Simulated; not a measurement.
Ideal-gas functions of `O[SiH2][GeH3]` at 298.15 K and 1 bar, from a frequency run at PBE0-D4/def2-TZVP.

Molar mass 122.74 g/mol, point group Cs (symmetry number 1), electronic degeneracy 1, moments of inertia 34.026, 222.736, 244.69 u Å². Harmonic wavenumbers (cm⁻¹, unscaled): 86, 154, 185, 349, 355, 466, 584, 730, 762, 804, 855, 882, 882, 945, 967, 2142, 2152, 2155, 2189, 2190, 3914.

Use S(trans) = R[1.5 ln M + 2.5 ln T − 1.1517]; rotational temperatures θ = 24.2544 K / I; S(rot) = R[ln(√π/σ · √(T³/θAθBθC)) + 1.5]; for each mode x = 1.438777 ν̃/T, S = R[x/(eˣ − 1) − ln(1 − e⁻ˣ)] and H = RT x/(eˣ − 1); 1 cm⁻¹ = 0.0119627 kJ/mol; R = 8.31446 J/(mol·K).

Question: By hand: the entropy, in J/(mol·K).

Answer: Translation 168.8. Rotation: θ = 0.7128, 0.1089, 0.0991 K, giving 108.5. Vibration, mode by mode: 15.69, 10.97, 9.53, 4.90, 4.79, 3.13, 2.00, 1.14, 1.01, 0.85, 0.70, 0.63, 0.63, 0.49, 0.45, 0.00, 0.00, 0.00, 0.00, 0.00, 0.00, in all 56.9. Electronic 0.0. Sum 334.2 J/(mol·K).

Question: By hand: H − E and G − E in kJ/mol, counted from the electronic energy.

Answer: Zero-point energy ½ × 23748 × 0.0119627 = 142.0; thermal vibration 9.6; translation, rotation and pV give 4 RT = 9.9. H − E = 161.5 kJ/mol, and G − E = 161.5 − 298.15 × 334.2/1000 = 61.9 kJ/mol.

Vibration gives 17 % of the entropy, 15.7 J/(mol·K) of it from the mode under 150 cm⁻¹: soft modes count most, and the harmonic formula is weakest for them. The sum counts one conformer and one mirror image; others add a mixing term.

Wall times of runs on this molecule (9 atoms): PBE0-D4/def2-TZVP relaxation, 37 s; PBE0-D4/def2-TZVP vibrational analysis, 3.3 min. They ran on 2 threads (processor not recorded). The program was a development build.
